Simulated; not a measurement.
Valence configurations of Sg2+ (all share [Rn]). All-electron calculation, Dirac Kohn-Sham, PBE, spin-unpolarised, spherical densities, finite nucleus; open shells are shared between the two j in proportion to 2j + 1; Fermi nuclear charge, rms radius 5.97 fm (estimated from 0.836 A^(1/3) + 0.57 fm). Program: a radial shooting solver on a logarithmic mesh with Libxc functionals. Energies are relative to 5f14 6d3 7s1; eigenvalues in eV.

valence,E (eV),e(5f5/2),e(5f7/2),e(6d3/2),e(6d5/2),e(7p1/2)
5f14 6d3 7s1,0.000,-49.406,-45.702,-21.187,-19.449,-
5f14 6d4,1.767,-47.548,-43.847,-19.978,-18.321,-
5f14 6d1 7s2 7p1,6.507,-55.211,-51.493,-25.183,-23.216,-17.805
5f14 6d2.5 7s0.5 7p1,7.667,-52.146,-48.437,-23.232,-21.394,-16.841
5f14 6d3 7p1,8.255,-51.167,-47.461,-22.603,-20.806,-16.527
5f14 6d1.5 7s1 7p1.5,11.233,-55.042,-51.326,-25.208,-23.255,-17.926
5f14 6d1 7s1 7p2,15.605,-56.947,-53.227,-26.533,-24.507,-18.673
5f14 6d2 7p2,15.946,-54.876,-51.162,-25.226,-23.287,-18.041
5f13.5 6d3 7p1.5,26.539,-55.984,-52.211,-24.738,-22.770,-17.535
5f13 6d3 7s1 7p1,37.652,-59.148,-55.311,-25.523,-23.440,-17.636

NIST lists [Rn] 5f14 6d3 7s1 as the ground configuration; this level of theory agrees among the configurations tried. The energies are those of spherical spin-averaged densities, not of single terms.

Run times: 10 timed runs behind this took 0.18 to 0.28 s of wall time each (median 0.21 s), on one thread (processor not recorded).
